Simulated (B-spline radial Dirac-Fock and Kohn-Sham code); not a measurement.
## Atomic SCF run for Ac²⁺

ΔSCF core binding energies without Breit or QED terms, calculated with a radial atomic solver. Keys: rel is the Hamiltonian (dirac, or spin-free x2c and nr, where L3 and M5 stand for the whole 2p and 3d shells), method is hf or an exchange,correlation pair (spin-unpolarised, also for the hole states), nuc the nuclear model, radius_factor scales its radius, rmax is the box in bohr, h the logarithmic mesh step, order the B-spline order, points the quadrature points per cell, c_factor scales the speed of light, and damp, ndamp, maxit and tol steer the iteration. The run stops when the commutator error falls below 10·tol·max(1, Z/10), or the numerical noise floor, and the energy has settled to about 1e-8 Ha; the virial ratio is −V/T.

Input (task.json):

```json
{"items": [{"Z": 89, "q": 2, "cfg": [[1, 0, 2], [2, 0, 2], [2, 1, 6], [3, 0, 2], [3, 1, 6], [3, 2, 10], [4, 0, 2], [4, 1, 6], [4, 2, 10], [4, 3, 14], [5, 0, 2], [5, 1, 6], [5, 2, 10], [6, 0, 2], [6, 1, 6], [7, 0, 1]], "A": 227, "rrms": 5.6697, "do": "settings", "holes": ["K", "L3", "M5"],
  "settings": [{"rel": "dirac", "method": "hf", "nuc": "fermi", "radius_factor": 1.0, "rmax": 45.0, "h": 0.3, "order": 6, "points": 10, "c_factor": 1.0, "maxit": 60, "damp": 0.5, "ndamp": 3, "tol": 1e-08}]}]}
```

Command: `python xray2_run.py task.json out`

Ground-state iterations:

```
iter   energy (Ha)        error
   1   -25758.65476659  3.10e+00
   2   -25761.53952284  1.43e-01
   3   -25761.67963680  5.84e-02
   4   -25761.70066023  2.46e-02
   5   -25761.70492713  4.51e-03
   6   -25761.70517301  5.78e-04
   7   -25761.70518025  1.22e-04
   8   -25761.70518067  2.13e-05
   9   -25761.70518067  2.41e-06
  10   -25761.70518067  5.08e-07
```

The ground state converged in 10 iterations, with total energy -25761.70518 Ha, virial ratio 1.83176 and highest orbital energy -16.68 eV. ΔSCF binding energies: K (1s) 107429.5 eV, L3 (2p3/2) 15944.7 eV, M5 (3d5/2) 3248.4 eV.
